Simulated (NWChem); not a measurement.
```tsv
	SMILES	formula	geometry optimised at
A	[GaH2][PH2]	GaPH4	PBE0/def2-SVP
B	[CH3][AlH][Cl]	CH4AlCl	B3LYP/6-31G* (spherical d)
C	C[S][GaH2]	CH5GaS	PBE-D3(BJ)/def2-SVP
D	[Br][Mg][Br]	MgBr2	PBE0/def2-SVP
```

Task: Rank by dipole moment, lowest first, as NWChem gives it at PBE0/pcseg-2. Flexible species stand in one conformer each, which need not be the lowest.

Result: D (0.00 D), A (0.77 D), C (1.49 D), B (2.14 D)
